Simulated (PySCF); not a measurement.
# Effect of structural changes

Method used: PySCF 2.14.0, TDDFT CAM-B3LYP/def2-SVPD circular dichroism and optical rotation, one conformer, gas phase. Geometry: GFN2-xTB.

Each molecule in one low-energy conformer. The parent is O=C[C@@H]1CCC[Si@@H]1F.

The molecule is flexible and this is one conformer; a measurement averages over conformers.

(1) How does the specific rotation at 589.3 nm (origin-invariant length gauge) change along this series?
- O=C[C@@H]1CCC[Si@@H]1F (base)
- O=C[C@H]1CCC[Si@@H]1F (diastereomer)

Answers

(1) 
| molecule | [α]589 (deg dm⁻¹ (g/mL)⁻¹) | S1 (eV) | R(S1), velocity form (10⁻⁴⁰ esu² cm²) |
| --- | --- | --- | --- |
| O=C[C@@H]1CCC[Si@@H]1F | -191.6 | 4.43 | -16.9 |
| O=C[C@H]1CCC[Si@@H]1F | +102.9 | 4.44 | +11.4 |

The specific rotation at 589.3 nm (origin-invariant length gauge) is lowest for O=C[C@@H]1CCC[Si@@H]1F and highest for O=C[C@H]1CCC[Si@@H]1F.

Two timed runs behind this (inputs of 17 atoms) needed 2.5 min of wall time each, on one thread of Arm Neoverse V1. The hosts were shared with other jobs, which can slow a run.
